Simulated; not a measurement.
Results of a calculation; reference values are marked as such.
Neutral hassium, configuration [Rn] 5f13 6d7 7s2 (not the ground configuration).

Code: a radial shooting solver on a logarithmic mesh with Libxc functionals. Model: Dirac Kohn-Sham, PBE, spin-unpolarised, spherical densities, finite nucleus; open shells are shared between the two j in proportion to 2j + 1; Fermi nuclear charge, rms radius 5.97 fm (estimated from 0.836 A^(1/3) + 0.57 fm).

Energy parts (hartree):
part                        energy
total                  -42859.7843
kinetic                 58844.6658
electron-nucleus      -116511.2136
Hartree                 15459.0280
exchange-correlation     -652.2646

Orbitals (lengths in bohr, moments of r in powers of bohr; <r^-3> diverges for s and p1/2):
orbital     occ.  eigenvalue (hartree)  <r^-3>   <1/r>
1s1/2          2             -6375.277       -   169.8
2s1/2          2             -1272.618       -   44.90
2p1/2          2             -1237.746       -   45.29
2p3/2          4             -913.1850   64350   27.52
3s1/2          2             -337.4091       -   15.89
3p1/2          2             -320.5494       -   15.89
3p3/2          4             -242.7464   17180   11.16
3d3/2          4             -216.2910    3104   11.06
3d5/2          6             -202.3907    2133   10.30
4s1/2          2             -94.32349       -   6.784
4p1/2          2             -86.18527       -   6.698
4p3/2          4             -64.35109    4945   5.087
4d3/2          4             -51.63381   867.9   4.918
4d5/2          6             -47.97243   575.8   4.648
4f5/2          6             -31.24784   154.6   4.428
4f7/2          8             -30.18764   141.0   4.327
5s1/2          2             -23.55330       -   3.120
5p1/2          2             -20.00045       -   3.015
5p3/2          4             -13.93799    1366   2.391
5d3/2          4              -8.74693   213.4   2.184
5d5/2          6              -7.86772   138.6   2.073
6s1/2          2              -3.95988       -   1.361
6p1/2          2              -2.74840       -   1.246
5f5/2    5.57143              -1.86066   25.74   1.670
5f7/2    7.42857              -1.69077   22.98   1.626
6p3/2          4              -1.58596   242.6  0.9737
7s1/2          2              -0.29094       -  0.4668
6d3/2        2.8              -0.27153   20.39  0.6860
6d5/2        4.2              -0.19262   11.82  0.6272

The highest occupied level is 6d5/2 at -5.242 eV. The electron density at the nucleus is 2.46e+07 e/bohr^3. Summed over all electrons, <r^2> = 83.48 bohr^2, which gives a Langevin (diamagnetic) susceptibility term of -66.1 x 10^-6 cm^3/mol. The density falls to 0.001 e/bohr^3 at r = 4.57 bohr.

Cost: the calculation behind this took 0.2 s of wall time on one thread (processor not recorded).
